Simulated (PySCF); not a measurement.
The 21-electron isoelectronic series, non-relativistic

All values are computed (PySCF 2.14, energy differences of UHF-based or UKS calculations, no spin-orbit coupling). Each ion has its own even-tempered basis scaled to its charge (16s10p7d4f3g for the first); frozen: [Ne]. Ionisation energies in eV, correlation energies of the ion in mhartree.

```json
{"ion": "W⁵³⁺", "configuration": "[Ar] 3d3 (4F)", "UHF": "5008.0", "LDA": "5006.6", "PBE": "5006.8", "PBE0": "5007.6", "r2SCAN": "5009.2", "MP2 (outer shells)": "5007.5", "E_corr MP2": "-504.8", "NIST (with spin-orbit, Breit and QED)": "5063 ± 4 (s)"}
{"ion": "Os⁵⁵⁺", "configuration": "[Ar] 3d3 (4F)", "UHF": "5364.3", "LDA": "5362.7", "PBE": "5363.0", "PBE0": "5363.7", "r2SCAN": "5365.5", "MP2 (outer shells)": "5363.7", "E_corr MP2": "-508.6", "NIST (with spin-orbit, Breit and QED)": "5421 ± 5 (t)"}
{"ion": "Pt⁵⁷⁺", "configuration": "[Ar] 3d3 (4F)", "UHF": "5732.6", "LDA": "5731.0", "PBE": "5731.2", "PBE0": "5732.0", "r2SCAN": "5733.8", "MP2 (outer shells)": "5732.0", "E_corr MP2": "-513.7", "NIST (with spin-orbit, Breit and QED)": "5800 ± 6 (t)"}
{"ion": "Hg⁵⁹⁺", "configuration": "[Ar] 3d3 (4F)", "UHF": "6113.1", "LDA": "6111.3", "PBE": "6111.6", "PBE0": "6112.4", "r2SCAN": "6114.2", "MP2 (outer shells)": "6112.3", "E_corr MP2": "-517.7", "NIST (with spin-orbit, Breit and QED)": "6192 ± 7 (t)"}
{"ion": "Pb⁶¹⁺", "configuration": "[Ar] 3d3 (4F)", "UHF": "6505.8", "LDA": "6503.8", "PBE": "6504.2", "PBE0": "6505.0", "r2SCAN": "6506.9", "MP2 (outer shells)": "6505.0", "E_corr MP2": "-521.0", "NIST (with spin-orbit, Breit and QED)": "6597 ± 12 (t)"}
{"ion": "Po⁶³⁺", "configuration": "[Ar] 3d3 (4F)", "UHF": "6910.4", "LDA": "6908.3", "PBE": "6908.7", "PBE0": "6909.6", "r2SCAN": "6911.5", "MP2 (outer shells)": "6909.5", "E_corr MP2": "-524.6", "NIST (with spin-orbit, Breit and QED)": "7015 ± 19 (t)"}
{"ion": "Fr⁶⁶⁺", "configuration": "[Ar] 3d3 (4F)", "UHF": "7540.3", "LDA": "7538.0", "PBE": "7538.5", "PBE0": "7539.4", "r2SCAN": "7541.4", "MP2 (outer shells)": "7539.4", "E_corr MP2": "n/a", "NIST (with spin-orbit, Breit and QED)": "7670 ± 40 (t)"}
{"ion": "Ra⁶⁷⁺", "configuration": "[Ar] 3d3 (4F)", "UHF": "7756.1", "LDA": "7753.7", "PBE": "7754.2", "PBE0": "7755.1", "r2SCAN": "7757.1", "MP2 (outer shells)": "7755.1", "E_corr MP2": "-534.4", "NIST (with spin-orbit, Breit and QED)": "7890 ± 40 (t)"}
{"ion": "Th⁶⁹⁺", "configuration": "[Ar] 3d3 (4F)", "UHF": "8197.1", "LDA": "8194.6", "PBE": "8195.1", "PBE0": "8196.1", "r2SCAN": "8198.2", "MP2 (outer shells)": "8196.1", "E_corr MP2": "-538.6", "NIST (with spin-orbit, Breit and QED)": "8350 ± 50 (t)"}
```

Q: Interpolate the row of Rn⁶⁵⁺.

A: configuration [Ar] 3d3 (4F); UHF 7327.3; LDA 7325.1; PBE 7325.5; PBE0 7326.4; r2SCAN 7328.4; MP2 (outer shells) 7326.4; E_corr MP2 -530.4; NIST (with spin-orbit, Breit and QED) 7450 ± 30 (t).

Each ion has its own basis, so a series isn't perfectly smooth.

NIST values marked (s) are semi-empirical, (t) theoretical. Open shells are high-spin determinants of the terms that Hund's rules give; for the heavier ions, far from LS coupling, these are not the ground levels.

All relativistic terms are absent from the calculated values; where these lie close to NIST, scalar and spin-orbit shifts of opposite sign can cancel.
